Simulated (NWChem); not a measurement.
```csv
,SMILES,formula,geometry optimised at
A,[CH3][GaH][F],CH4FGa,PBE0/def2-SVP
B,[GeH3][Al]([Cl])[OH],AlGeH4OCl,PBE-D3(BJ)/def2-SVP
C,[SiH3][GaH2],GaSiH5,PBE0/def2-SVP
D,[SH][Cd][NH2],CdNH3S,PBE0/def2-SVP
```

Task: Rank by dipole moment, lowest first, as NWChem gives it at M06/def2-SVP; def2 core potentials past Kr. Flexible species stand in one conformer each, which need not be the lowest.

Result: C (0.21 D), B (0.66 D), D (2.35 D), A (2.71 D)
